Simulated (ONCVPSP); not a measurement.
# Pseudopotential generation for mercury (Hg): ONCV, PW91, scalar-relativistic.

mercury (Hg), optimised norm-conserving Vanderbilt (ONCV), made with ONCVPSP 4.0.1 (PW91, scalar-relativistic). Core [Xe] 4f14, reference 5d10 6s1 (charge +1). Waves: 6s: rc 2.15 bohr, ncon 5, nbas 9, qcut 3.4 1/bohr, 3 projectors, debl 1.9 Ha; p scattering state at 0.02 Ha: rc 1.95 bohr, ncon 4, nbas 7, qcut 4.6 1/bohr, 2 projectors, debl 2.8 Ha; 5d: rc 1.70 bohr, ncon 3, nbas 8, qcut 10.4 1/bohr, 2 projectors, debl 3.5 Ha. Local part: polynomial inside 1.35 bohr (lpopt 5, dvloc0 4 Ha). Core correction: none.

All-electron outer shells of the reference configuration (PW91, scalar-relativistic, ld1.x):

```json
{"shell": "5p", "level (eV)": "-75.71", "outermost node (bohr)": "0.50", "outermost maximum (bohr)": "0.93"}
{"shell": "5d", "level (eV)": "-18.91", "outermost node (bohr)": "0.55", "outermost maximum (bohr)": "1.17"}
{"shell": "6s", "level (eV)": "-14.80", "outermost node (bohr)": "1.08", "outermost maximum (bohr)": "2.13"}
```

(1) Is a potential produced?

Results:

(1) No. ONCVPSP 4.0.1 stopped with "ERROR pspot: first pseudo wave function has node, program will stop": the optimised pseudo-wave of the first projector has a node, so the radial equation cannot be inverted for a potential. It happened in the s channel.

Timing: the ONCVPSP run behind this lasted 0.47 s of wall time on one thread (processor not recorded).
